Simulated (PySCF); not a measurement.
Work out the structure from these simulated measurements.

Formula: C2H9BrGeSi2.

| Property | Result |
| --- | --- |
| Triplet | lowest triplet excitation (Tamm–Dancoff): 4.23 eV [TDA wB97X-D/def2-SVPD] |
| Polarisability | 137.8 au [wB97X-D/def2-SVPD] |
| NMR, other nuclei | isotropic shieldings of nuclei other than C and H, by class: 410 (1 Si), 441 (1 Si), 1770 (1 Ge), 2950 (1 Br) ppm [GIAO HF/pcSseg-1] |
| UV, strongest line | among the 10 lowest singlet transitions: S4 at 6.37 eV (195 nm, f = 0.219) [TDDFT wB97X-D/def2-SVPD] |
| Valence photoelectron | vertical ionisation energy: 9.18 eV [ΔSCF wB97X-D/def2-SVPD] |
| 1H NMR | chemical shifts (computed TMS as zero) by class: 6.42 (1 H), 6.41 (1 H), 5.95 (1 H), 4.86 (1 H), 4.26 (1 H), 4.19 (1 H), 3.42 (3 H) ppm [GIAO HF/pcSseg-1] |
| Dipole | 2.12 D [wB97X-D/def2-SVPD] |
| Rotational structure | rotational constants A, B, C: 0.891, 0.658, 0.437 GHz [PBE0-D3(BJ)/def2-SVP] |
| 13C NMR | chemical shifts (computed TMS as zero) by class: 149.0 (1 C), 134.9 (1 C) ppm [GIAO HF/pcSseg-1] |

The electronic properties come from PySCF, for the isolated species, density fitting. Levels stand in brackets. The structure is a single PBE0-D3(BJ)/def2-SVP conformer in the gas phase; no vibrational or solvent corrections. The calculation is non-relativistic and has no spin–orbit coupling, an omission that weighs most on bromine and germanium. NMR values are class means; diastereotopic atoms form classes of their own.

Question: Give a SMILES that accounts for the data.

Answer: Numbering: `[CH2:1]=[CH:2][SiH2:3][Si@@H:4]([GeH3:5])[Br:6]`. 2 carbons fall into 2 classes; from least to most shielded: terminal =CH2 carbon [C1] (149.0 ppm), alkene CH carbon [C2] (134.9 ppm). Hydrogen classes from least to most shielded: 1 H on a terminal =CH2 carbon, C1 (6.42 ppm), 1 H on a terminal =CH2 carbon, C1 (6.41 ppm), 1 H on an alkene CH carbon, C2 (5.95 ppm), 1 H on an SiH silicon, Si4 (4.86 ppm), 1 H on an SiH2 silicon, Si3 (4.26 ppm), 1 H on an SiH2 silicon, Si3 (4.19 ppm), 3 H on a germanium bonded to Si and 3 H, Ge5 (3.42 ppm). The other shieldings belong to: 410 ppm, SiH silicon [Si4]; 441 ppm, SiH2 silicon [Si3]; 1770 ppm, germanium bonded to Si and 3 H [Ge5]; 2950 ppm, bromine bonded to Si [Br6]. The first electron is taken from the HOMO, whose largest Löwdin shares are 0.26 on the bromine bonded to Si, 0.21 on the SiH silicon, 0.15 on the SiH2 silicon and 0.12 on the germanium bonded to Si and 3 H. The optimised geometry has point group C1 and is an asymmetric top. Structure: `C=C[SiH2][Si@@H]([GeH3])Br`. The assignments are read from this structure; whether some other isomer fits the data as well wasn't checked. The mirror image fits equally. NMR values of atoms bound to Ge lack the spin–orbit term that these neighbours bring.

The values belong to the conformer `[CH2:1]=[CH:2][SiH2:3][Si@@H:4]([GeH3:5])[Br:6]`: C1–C2–Si3–Si4 -103°, C2–Si3–Si4–Ge5 -1°.

Wall-clock times with 15 atoms in the input: HF/pcSseg-1 NMR shielding, 25 s; PBE0-D3(BJ)/def2-SVP geometry optimisation, 1.7 min; TDDFT wB97X-D/def2-SVPD, 5.5 min. They ran on one thread (processor not recorded). The times give a sense of scale, and aren't a controlled comparison.
